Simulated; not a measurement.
Reactions of FGaH$_{4}$OSSi, SMILES `[OH][Ga]([SH])[SiH2]F`.

Computed with an electronic-structure code on PBE0-D4/def2-TZVP structures; ΔE is electronic, products minus reactants. CCSD(T)/CBS adds triple-zeta CCSD(T) − MP2 to the extrapolated MP2 energy (def2 sets, frozen cores). This one scheme is used for every species. DFT in def2-TZVPP. B3LYP here is the variant with VWN-RPA as its local correlation; programs differ in this. For Ga, Se outer-core shells are correlated without core-valence functions, which leaves a few kJ/mol of doubt a bond. Scalar relativity is left out up to krypton. One conformer a species, not always the lowest.

```csv
reaction,PBE-D4 (kcal/mol),B3LYP-D4 (kcal/mol),CCSD(T)/CBS(def2) (kcal/mol)
`[OH][Ga]([SH])[SiH2]F` + `NC#C[SeH]` → `[NH2][Ga]([SH])[SiH2]F` + `OC#C[SeH]`,15.1,15.3,13.9
`[OH][Ga]([SH])[SiH2]F` + `CNC` → `C[N](C)[Ga]([OH])[SH]` + `F[SiH3]`,-1.3,-4.5,-7.2
`[OH][Ga]([SH])[SiH2]F` → `[OH][GaH][SH]` + `F[SiH]`,51.7,49.5,50.2
`[OH][Ga]([SH])[SiH2]F` + `BCBF` → `[OH][Ga]([F])[SH]` + `BCB[SiH2]F`,24.3,24.5,23.1
`[OH][Ga]([SH])[SiH2]F` + `O[SiH3]` → `[OH][Ga]([SH])[O][SiH3]` + `F[SiH3]`,-9.1,-13.5,-15.1
`[OH][Ga]([SH])[SiH2]F` + `NC(O)(O)F` → `NC(O)(O)[SiH2]F` + `[OH][Ga]([F])[SH]`,-10.2,-12.5,-14.0
`[OH][Ga]([SH])[SiH2]F` + `C1CO1` → `[OH][GaH][SiH2]F` + `SC1CO1`,31.5,33.1,33.7
```

Largest T1 diagnostic: 0.015, for `F[SiH]`.

Wall-clock times of runs on species here (3 to 14 atoms): PBE-D4/def2-TZVPP single point (19 runs), 0.45 to 7 s each on 2 to 4 threads, plus one NVIDIA H100 GPU for one of the runs; PBE0-D4/def2-TZVP vibrational analysis (16 runs), 3.7 s to 3 min each on 2 to 4 threads. They ran on various AMD EPYC, Arm Neoverse and Intel Xeon processors (where recorded). Some hosts and some GPUs were shared with other jobs. The program was a development build.
